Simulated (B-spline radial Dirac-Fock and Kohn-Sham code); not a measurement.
Np³⁺ 3d3/2: cross section and angular parameters

System: the Np³⁺ ion, 1s2 2s2 2p6 3s2 3p6 3d10 4s2 4p6 4d10 4f14 5s2 5p6 5d10 5f4 6s2 6p6; threshold 3883.5 eV (orbital energy of the model). Method: Dirac-Hartree-Slater photoionisation with a Latter tail; cross sections with all multipoles, angular parameters from the dipole term and its interference with E2. Computed with a radial finite-basis atomic code.

For linearly polarised light dσ/dΩ = σ/(4π) [1 + β P₂(cos θ) + (δ + γ cos²θ) sin θ cos φ], with θ from the polarisation vector and φ the angle between the beam and the projection of the electron momentum on the plane normal to the polarisation.

```csv
hν (eV),σ (kb),β,γ,δ
4200,142,0.457,-0.235,-0.053
4290,134,0.522,-0.270,-0.050
5414.7,?,?,?,?
5590,65.3,1.034,-0.224,0.045
12000,6.45,1.331,1.193,0.166
13300,4.62,1.324,1.411,0.180
```

Problem. Give the values at Cr Kα (5414.7 eV).

Solution. σ = 71.4 kb, β = 0.995, γ = -0.259, δ = 0.036.
